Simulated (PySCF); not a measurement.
NMR parameters of cis-W(CS)2(CO)4

cis-W(CS)2(CO)4, C6O4S2W, point group C2v.

Cartesian coordinates in Å; atom numbers follow the order of the lines, from 1:
```xyz
13

W    -0.041   -0.004   -0.044
C    -0.050   -0.014    1.980
S    -0.033   -0.023    3.528
C    -0.004    0.010   -2.153
O     0.034    0.020   -3.293
C     1.983   -0.003   -0.008
S     3.530   -0.004    0.051
C    -2.150   -0.007   -0.046
O    -3.290   -0.011   -0.029
C    -0.010    2.074   -0.002
O     0.029    3.213    0.044
C    -0.006   -2.082   -0.022
O     0.037   -3.221    0.014
```

GIAO calculations in PySCF on the PBE0-D3(BJ)/def2-SVP structure: isolated species, scalar relativity only through the core potential, equivalent atoms averaged; basis pcSseg-1 (def2-TZVP on W).

(1) Give the isotropic shieldings (ppm) with B3LYP, PBE0.

(2) And the chemical shifts, against references computed in the same way?

(3) Which part of the shielding of S3/S7 depends on the functional?

Results:

(1) 
| atoms | environment | B3LYP | PBE0 |
| --- | --- | --- | --- |
| S3/S7 | sulfur bonded to C | 132 | 140 |
| O5/O9 | oxygen bonded to C | -91.1 | -90.8 |
| O11/O13 | oxygen bonded to C | -85.4 | -84.2 |
| C2/C6 | carbon bonded to S, W | -155.8 | -148.5 |
| C10/C12 | carbon bonded to O, W | -32.9 | -28.0 |
| C4/C8 | carbon bonded to O, W | -32.3 | -27.9 |
| HOMO–LUMO gap (eV) | – | 3.84 | 4.19 |

(2) 
| atoms | nucleus, reference | B3LYP | PBE0 |
| --- | --- | --- | --- |
| S3/S7 | ³³S, CS2 | 353 | 356 |
| O5/O9 | ¹⁷O, H2O | 425.2 | 425.4 |
| O11/O13 | ¹⁷O, H2O | 419.5 | 418.8 |
| C2/C6 | ¹³C, TMS | 335.0 | 332.9 |
| C10/C12 | ¹³C, TMS | 212.2 | 212.4 |
| C4/C8 | ¹³C, TMS | 211.5 | 212.3 |

(3) Diamagnetic: B3LYP 1058, PBE0 1058 ppm; paramagnetic: B3LYP -926, PBE0 -918 ppm. The diamagnetic part, set mainly by inner electrons, hardly moves; the paramagnetic part goes with low-lying magnetically allowed excitations and carries the spread.

W is described by an effective core potential, so it has no shielding of its own here; spin–orbit effects on the atoms bonded to it, which can be large, are absent, and the values of these neighbours are rough. Unscaled 17O shifts of doubly bonded oxygen tend to come out too high, by tens of ppm or more. Experimental scales use liquid or dissolved standards, which lie at an offset from isolated H2O (liquid H2O: subtract about 36 ppm).

Wall time of the runs with 13 atoms in the input: B3LYP/pcSseg-1 W:def2-TZVP NMR shielding, 75 s; PBE0/pcSseg-1 W:def2-TZVP NMR shielding, 1.8 min. They ran on one thread of Arm Neoverse V1. The times give a sense of scale, and aren't a controlled comparison. The hosts were shared with other jobs.
